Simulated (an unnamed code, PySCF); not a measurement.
This sextet lies 1.47 eV below the relaxed quartet at the level B3LYP-D3(BJ)/def2-TZVP // PBE-D3(BJ)/def2-SVP (PySCF).

Species: [Mn(NH3)4]2+ (charge 2, multiplicity 6).

**Question.** Give a relaxed geometry from PBE-D3(BJ)/def2-SVP (unnamed code).

**Answer.** the end point of this relaxation.
Z-matrix (Å, degrees):
```
Mn
N 1 2.1844
H 2 1.0356 1 114.31
H 2 1.0356 3 104.23 1 -125.50
H 2 1.0356 3 104.23 4 -109.02
N 1 2.1844 2 109.48 3 172.20
H 6 1.0356 1 114.32 2 -66.82
H 6 1.0356 7 104.23 1 125.49
H 6 1.0356 7 104.23 8 109.02
N 1 2.1844 2 109.48 3 -67.80
H 10 1.0356 1 114.31 2 174.27
H 10 1.0356 11 104.23 1 -125.49
H 10 1.0356 11 104.23 12 -109.02
N 1 2.1844 2 109.46 3 52.20
H 14 1.0356 1 114.31 2 -64.39
H 14 1.0356 15 104.23 1 125.49
H 14 1.0356 15 104.23 16 109.02
```
